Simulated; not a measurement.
Ionisation ladder of cerium, from Ce I to Ce XI. Each ion is in the ground configuration listed by NIST, and IE = E(next ion) - E(this ion). Calculated with a radial shooting solver on a logarithmic mesh with Libxc functionals: Dirac Kohn-Sham, PBE, spin-unpolarised, spherical densities, finite nucleus; open shells are shared between the two j in proportion to 2j + 1; Fermi nuclear charge, rms radius 4.8771 fm.

| species | configuration | IE, Delta-SCF (eV) | -e(HOMO) (eV) | HOMO | <r> HOMO (bohr) | IE, NIST (eV) | kind | error (eV) |
|---|---|---|---|---|---|---|---|---|
| Ce I | [Xe] 4f1 5d1 6s2 | 6.240 | 2.978 | 5d5/2 | 2.98 | 5.539 | exp. | +0.702 |
| Ce II | [Xe] 4f1 5d2 | 9.575 | 7.125 | 5d5/2 | 2.87 | 10.96 | semi-emp. | -1.381 |
| Ce III | [Xe] 4f2 | 20.501 | 12.817 | 4f7/2 | 1.23 | 20.197 | semi-emp. | +0.304 |
| Ce IV | [Xe] 4f1 | 37.696 | 28.481 | 4f7/2 | 1.06 | 36.91 | semi-emp. | +0.790 |
| Ce V | [Xe] | 66.710 | 59.050 | 5p3/2 | 1.66 | 65.6 | semi-emp. | +1.160 |
| Ce VI | [Kr] 4d10 5s2 5p5 | 80.192 | 72.225 | 5p3/2 | 1.62 | 78 | semi-emp. | +2.592 |
| Ce VII | [Kr] 4d10 5s2 5p4 | 94.116 | 85.862 | 5p3/2 | 1.58 | 91 | theory | +3.116 |
| Ce VIII | [Kr] 4d10 5s2 5p3 | 108.43 | 99.914 | 5p3/2 | 1.55 | 106 | theory | +2.4 |
| Ce IX | [Kr] 4d10 5s2 5p2 | 123.10 | 114.33 | 5p3/2 | 1.52 | 125 | theory | -1.9 |
| Ce X | [Kr] 4d10 5s2 5p1 | 138.08 | 129.08 | 5p3/2 | 1.49 | 140 | theory | -1.9 |
| Ce XI | [Kr] 4d10 5s2 | 176.43 | 168.07 | 5s1/2 | 1.33 | 172 | theory | +4.4 |

Reference values: NIST Atomic Spectra Database (exp. = measured, semi-emp. = semi-empirical, theory = theoretical value adopted there). Errors are taken from the NIST values before rounding. The ionisation energy per charge of the ion left behind rises most, in proportion, at Ce III ([Xe] 4f2), from 4.787 to 6.834 eV. Against the entries that are not theoretical the mean signed error is +1.5 % and the largest +12.7 %. Spin polarisation and multiplet splitting are left out, so open shells lie too high by an amount that depends on their filling. Sharing an open shell by 2j + 1 raises it above the true ground level by a part of the spin-orbit splitting, which enters the differences from NIST.

Beside tabulated values, note that spin-unpolarised runs miss the spin-polarisation part of the exchange energy of open shells.

Cost: 12 timed runs behind this took 0.11 to 4.2 s of wall time each (median 0.14 s), on one thread (processor not recorded).
